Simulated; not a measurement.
A set of 12 reactions (atomization), with CCSD(T)/CBS values in kJ/mol:

```
                                                  reaction      ΔE
                             `CC/C=C(\C)CC` → 7 C• + 14 H•  8537.1
             `C[NH][InH][Cl]` → C• + Cl• + 5 H• + In• + N•  2825.9
                 `C[CH2][In][F]`• → 2 C• + F• + 5 H• + In•  3120.9
             `[SiH2]1S[S][GaH]1` → Ga• + 3 H• + 2 S• + Si•  1904.3
 `[OH][SbH][Al]([OH])[PH2]` → Al• + 5 H• + 2 O• + P• + Sb•  3023.3
        `[CH3][GeH]1[CH2][AlH]1` → Al• + 2 C• + Ge• + 7 H•  3564.9
`[OH][GeH]1[NH]C=[C]1F` → 2 C• + F• + Ge• + 4 H• + N• + O•  3790.4
                    `COCC[SiH3]` → 3 C• + 10 H• + O• + Si•  5459.3
                `OBCB[SiH3]` → 2 B• + C• + 8 H• + O• + Si•  4686.4
               `C=[C](Cl)[GeH3]` → 2 C• + Cl• + Ge• + 5 H•  3033.3
      `[OH][SbH][SiH2][SeH]` → 5 H• + O• + Sb• + Se• + Si•  2522.6
                 `O=C[Te]CS` → 2 C• + 4 H• + O• + S• + Te•  3180.6
```

Program: an electronic-structure code. Geometries: PBE0-D4/def2-TZVP. ΔE: electronic, gas phase. CBS: MP2 limit from def2 TZ/QZ plus the TZ coupled-cluster correction, frozen cores. This one scheme is used for every species, atoms too. For atomizations the MP2-based limit and the directly extrapolated one differ by several kJ/mol either way, and by 10 to 25 for some Ge, Se and Sn compounds, so smaller differences from it don't rank the levels. Functionals use def2-TZVPP. B3LYP here is the variant with VWN-RPA as its local correlation; programs differ in this. HSE06 is defined as in plane-wave codes. Open shells (•) are unrestricted, without spin–orbit coupling. Spin–orbit coupling would lower the free atoms: a little for Al, B, C, Cl, F, O, S, Si; clearly for Ga, Ge, Se; strongly for In, Te. def2 core potentials past Kr. For Ga, Ge, In, Sb, Se, Te outer-core shells are correlated without core-valence functions, so the limit isn't a true one: a few kJ/mol of doubt a bond, and 10 to 20 or more in all where bonds break to atoms. Scalar relativity is left out up to krypton. One conformer a species, not always the lowest.

(1) Give the mean, mean absolute and largest difference (level minus CCSD(T)/CBS, kJ/mol) for: LDA (SPW92), BLYP-D4, r2SCAN-D4, B97M-V, HSE06-D4, CAM-B3LYP-D4, revPBE, B3LYP, r2SCANh, CAM-B3LYP, LC-ωPBE, MP2/def2-TZVPP, CCSD/def2-TZVPP, CCSD(T)/def2-TZVPP. (Best estimate.)

The largest T1 diagnostic in the set is 0.018, for Al• (customary mark 0.045).

CCSD(T)/CBS is a level of theory with its own doubt, and the functionals carry their triple-zeta basis error, so these figures describe this set and don't rank the functionals.

Results:

(1) Computed: 
```
             level    mean  mean absolute  largest
       LDA (SPW92)   554.8          554.8   1137.3
           BLYP-D4   -17.7           24.9    -57.3
         r2SCAN-D4     5.7           16.1     43.0
            B97M-V    14.8           15.5     46.0
          HSE06-D4    -1.7           23.6     82.2
      CAM-B3LYP-D4    -0.5           22.4     48.6
            revPBE   -98.2           98.2   -145.1
             B3LYP   -52.1           52.1    -81.7
           r2SCANh   -26.0           28.6    -62.0
         CAM-B3LYP   -21.8           29.2    -64.8
           LC-ωPBE   -32.9           33.3    -98.0
    MP2/def2-TZVPP   -59.0           59.7   -106.5
   CCSD/def2-TZVPP  -164.8          164.8   -274.7
CCSD(T)/def2-TZVPP  -103.3          103.3   -172.1
```

Wall-clock times of runs on species here (7 to 21 atoms): BLYP-D4/def2-TZVPP single point (12 runs), 1 to 3.1 s each on 2 to 4 threads, plus one NVIDIA H100 GPU for one of the runs; LC-wPBE/def2-TZVPP single point (12 runs), 1.2 to 4.2 s each on 2 to 4 threads, plus one NVIDIA H100 GPU for one of the runs; B3LYP-D4/def2-TZVPP single point (12 runs), 2.2 to 7 s each on 2 to 4 threads, plus one NVIDIA H100 GPU for one of the runs; r2SCAN-D4/def2-TZVPP single point (12 runs), 1.9 to 7 s each on 2 to 4 threads, plus one NVIDIA H100 GPU for one of the runs; PBE0-D4/def2-TZVP relaxation (12 runs), 17 s to 2.2 min each on 2 to 4 threads, plus one NVIDIA H100 GPU for one of the runs; PBE0-D4/def2-TZVP vibrational analysis (11 runs), 60 s to 3.7 min each on 4 threads. They ran on various AMD EPYC, Arm Neoverse and Intel Xeon processors. The hosts and some GPUs were shared, and the program was a development build.
